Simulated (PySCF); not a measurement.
Precursor series Hf N(CH3)2-H. Gas-phase values, no solvent. One relaxed conformer stands for each flexible species; it need not be the lowest.

The LUMO from two functionals at the same geometries (r2SCAN-D4/def2-SVP), both in PySCF: PBE-D3(BJ)/def2-TZVP and B3LYP-D3(BJ)/def2-TZVP. B3LYP has the VWN-RPA correlation part, as in Gaussian. 

| species | PBE-D3(BJ)/def2-TZVP (eV) |
|---|---|
| 2 of 4 N(CH3)2 replaced by H | -1.55 |
| 3 of 4 N(CH3)2 replaced by H | -2.35 |
| 4 of 4 N(CH3)2 replaced by H ([Hf(H)4]) | -3.07 |

Q: What does B3LYP-D3(BJ)/def2-TZVP give for each?

A: 
- 2 of 4 N(CH3)2 replaced by H: -0.95
- 3 of 4 N(CH3)2 replaced by H: -1.64
- 4 of 4 N(CH3)2 replaced by H ([Hf(H)4]): -2.34
Over these rows, drawn at random from the members with no instability flagged (it was tested for open shells, ions and some series alone), PBE minus B3LYP-D3(BJ): mean -0.68 eV, from -0.73 eV to -0.60 eV.
